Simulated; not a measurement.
Highest harmonic wavenumber: PBE against PBE0 for 9 species with O–H bonds (cm⁻¹; each level at its own relaxed geometries; where no basis is named, def2-TZVP; DFT functionals carry a dispersion term only where D3 is named).

| species | quantity | PBE | PBE0 | PBE − PBE0 |
|---|---|---|---|---|
| GaCl(OH)2, singlet | highest mode | 3726 | 3900 | -173 |
| [GeH3O3]+, singlet | highest mode | 3648 | 3816 | -168 |
| [GeH5O4]+ (SMILES [OH][Ge]([OH])([OH])[OH2+]), singlet | highest mode | 3681 | 3847 | -166 |
| Al(OH)3 (SMILES [OH][Al]([OH])[OH]), singlet | highest mode | 3800 | 3966 | -166 |
| Si(OH)4 (SMILES O[Si](O)(O)O), singlet | highest mode | 3768 | 3932 | -164 |
| boric acid (SMILES OB(O)O), singlet | highest mode | 3742 | 3904 | -162 |
| SiCl(OH)3, singlet | highest mode | 3768 | 3930 | -162 |
| SiF(OH)3, singlet | highest mode | 3778 | 3939 | -160 |
| F2H2O2Si (SMILES O[Si](O)(F)F), singlet | highest mode | 3779 | 3939 | -160 |

Over these rows PBE lies above PBE0 in 0 and below it in 9. Mean signed difference -164.7 cm⁻¹ (median -164.0), mean absolute 164.7 cm⁻¹. Range: -173 (GaCl(OH)2, singlet) to -160 (SiF(OH)3, singlet); nearest: SiF(OH)3, singlet; F2H2O2Si (SMILES O[Si](O)(F)F), singlet.

Modes are matched by rank, not by symmetry. PBE0 is itself an approximate functional, so these are differences between two approximations. How the rows were picked: each rests on the lowest structure that PBE0 found for a species, here main-group singlets alone with hydrogen on one element at most, and only if it has the bonds drawn (isomer and cluster sets apart). 10 such values of this class stand on points that pass the checks (modes over 15 cm⁻¹, clear bonding, no singlet with degenerate open orbitals and, where defined, T1 under 0.022 for singlets or 0.03 for open shells and <S²> within 0.1 of the pure value); species with a large T1 in CCSD(T) are not taken. For 9 of them PBE reaches like points (same bonds, angles within 12°, torsions within 30°, angle sums at three-coordinate atoms within 8°) that pass too; the other 1 are left out, so the spread may be understated. All of them are shown. Differences are taken before rounding.
